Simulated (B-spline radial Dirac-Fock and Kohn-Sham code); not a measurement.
# Scattering functions of Sg

System: the Sg atom, 1s2 2s2 2p6 3s2 3p6 3d10 4s2 4p6 4d10 4f14 5s2 5p6 5d10 5f14 6s2 6p6 6d4 7s2 (predicted ground configuration).

Input of the calculation (task.json; shells as n, l, electrons):

```json
{"items": [{
  "Z": 106,
  "q": 0,
  "cfg": [[1, 0, 2], [2, 0, 2], [2, 1, 6], [3, 0, 2], [3, 1, 6], [3, 2, 10], [4, 0, 2], [4, 1, 6], [4, 2, 10], [4, 3, 14], [5, 0, 2], [5, 1, 6], [5, 2, 10], [5, 3, 14], [6, 0, 2], [6, 1, 6], [6, 2, 4], [7, 0, 2]],
  "A": 269,
  "rrms": 5.9666,
  "do": ["scatter"],
  "s": [0.0, 0.05, 0.1, 0.15, 0.2, 0.25, 0.3, 0.35, 0.4, 0.45, 0.5, 0.6, 0.7, 0.8, 0.9, 1.0, 1.1, 1.2, 1.4, 1.6, 1.8, 2.0, 2.5, 3.0, 3.5, 4.0, 5.0, 6.0],
  "pz": [0, 0.1, 0.2, 0.3, 0.4, 0.5, 0.6, 0.8, 1.0, 1.2, 1.4, 1.6, 1.8, 2.0, 2.5, 3.0, 4.0, 5.0, 7.0, 10.0, 15.0, 20.0, 30.0, 40.0, 60.0, 100.0],
  "hv_scatter": [1000, 2000, 5000, 8047.8, 10000, 17479.3, 20000, 30000, 50000, 100000, 200000, 500000, 1000000]
}]}
```

Launch: `python xray_run.py task.json out`

Level of theory: relativistic Hartree-Fock (Dirac-Fock) wave functions, averaged over the configuration; an atomic code on a B-spline grid. f₀ is the Fourier transform of the spherical electron density, S the Waller-Hartree incoherent function, and s = sin θ/λ. The electron scattering factor follows from the Mott-Bethe formula f_e = 0.023934 Å⁻¹·(Z − f₀)/s².

```csv
s (Å⁻¹),f₀,S,f_e (Å)
0,106.000,0.000,–
0.05,104.481,1.926,14.545
0.1,100.658,5.659,12.785
0.15,95.847,9.208,10.800
0.2,90.851,12.545,9.064
0.25,85.950,15.726,7.678
0.3,81.221,18.663,6.589
0.35,76.713,21.380,5.722
0.4,72.468,23.948,5.016
0.45,68.520,26.401,4.430
0.5,64.881,28.740,3.937
0.6,58.509,33.072,3.157
0.7,53.212,37.033,2.578
0.8,48.790,40.717,2.139
0.9,45.060,44.140,1.801
1,41.871,47.307,1.535
1.1,39.102,50.254,1.323
1.2,36.653,53.018,1.153
1.4,32.423,58.020,0.898
1.6,28.774,62.228,0.722
1.8,25.537,65.660,0.594
2,22.691,68.514,0.498
2.5,17.410,74.351,0.339
3,14.399,79.280,0.244
3.5,12.597,83.443,0.182
4,11.168,86.775,0.142
5,8.557,91.431,0.093
6,6.607,94.550,0.066
```

f₀ starts at the number of electrons, 106, and has fallen to half at s ≈ 0.70 Å⁻¹. The sum of ⟨r²⟩ over the electrons is 86.63 bohr². It fixes the forward electron scattering factor, f_e(0) = (a₀/3)Σ⟨r²⟩ = 15.281 Å.
